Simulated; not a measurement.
Values are calculated unless marked as measured or tabulated.
Hf+, 71 electrons, occupied as [Kr] 4d10 4f14 5s2 5p5 5d1 6s2 7s1 (not the ground configuration). Level of theory: scalar-relativistic Kohn-Sham, PBE, spin-unpolarised, spherical densities, finite nucleus; Fermi nuclear charge, rms radius 5.347 fm (a radial shooting solver on a logarithmic mesh with Libxc functionals).

Local quantities along the radius. ELF = 1/(1 + alpha^2) is the electron localisation function; alpha = (tau - tau_W)/tau_unif compares the Pauli kinetic energy density with that of the uniform gas; -r V(r) is the screened charge that the Kohn-Sham potential presents (atomic units). tau is taken from the large components.

r (bohr)     ELF     alpha  -r V(r)
0.0009641  0.999   0.02332    71.63
0.001131   0.999   0.02392    71.56
0.001338   0.999   0.02481    71.46
0.001571   0.999   0.02595    71.36
0.001843   0.999   0.02745    71.23
0.00218    0.999   0.02953    71.08
0.002559   0.999   0.03214    70.91
0.003003   0.999   0.03556    70.71
0.003552   0.998   0.04036    70.47
0.004168   0.998   0.04655    70.20
0.004931   0.997   0.05554    69.86
0.005786   0.995   0.06761    69.50
0.00679    0.993   0.08498    69.07
0.008032   0.988    0.1122    68.55
0.009426   0.977    0.1522    67.99
0.01106    0.956    0.2151    67.34
0.01309    0.906    0.3222    66.56
0.01536    0.808    0.4873    65.71
0.01816    0.638    0.7526    64.70
0.02132    0.462     1.079    63.60
0.02502    0.351     1.361    62.37
0.02959    0.337     1.402    60.93
0.03473    0.421     1.173    59.41
0.04108    0.572    0.8652    57.65
0.04821    0.694    0.6647    55.79
0.05657    0.743    0.5885    53.74
0.06692    0.703    0.6504    51.38
0.07853    0.565    0.8772    48.95
0.09216    0.398     1.231    46.32
0.109      0.347     1.371    43.41
0.1279     0.463     1.078    40.53
0.1513     0.646    0.7407    37.39
0.1776     0.727    0.6130    34.29
0.2084     0.667    0.7065    31.12
0.2465     0.422     1.171    27.75
0.2893     0.259     1.693    24.53
0.3395     0.367     1.313    21.46
0.4016     0.616    0.7893    18.30
0.4713     0.711    0.6381    15.44
0.5575     0.668    0.7058    12.73
0.6542     0.529    0.9438    10.53
0.7678     0.386     1.262    8.692
0.9082     0.355     1.347    7.146
1.066      0.433     1.145    5.981
1.261      0.495     1.010    4.989
1.48       0.430     1.152    4.212
1.736      0.275     1.625    3.582
2.054      0.187     2.088    3.081
2.41       0.245     1.755    2.753
2.828      0.407     1.207    2.499
3.346      0.328     1.433    2.218
3.926      0.057     4.058    1.995
4.645      0.017     7.536    1.729
5.451      0.093     3.114    1.792
6.396      0.678    0.6899    1.796
7.566      0.976    0.1552    1.669
8.879      0.998   0.04692    1.506
10.42      1.000   0.01603    1.431
12.33      1.000  0.005799    1.308
14.46      1.000  0.002426    1.176

On this mesh the ELF has minima near r = 0.030, 0.11, 0.29, 0.91, 2.1, 4.6 bohr, which separate the shells, and maxima near 0.057 (0.74), 0.18 (0.73), 0.47 (0.71), 1.3 (0.49), 2.8 (0.41).

Run time: the run behind this needed 0.24 s of wall time on one thread (processor not recorded).
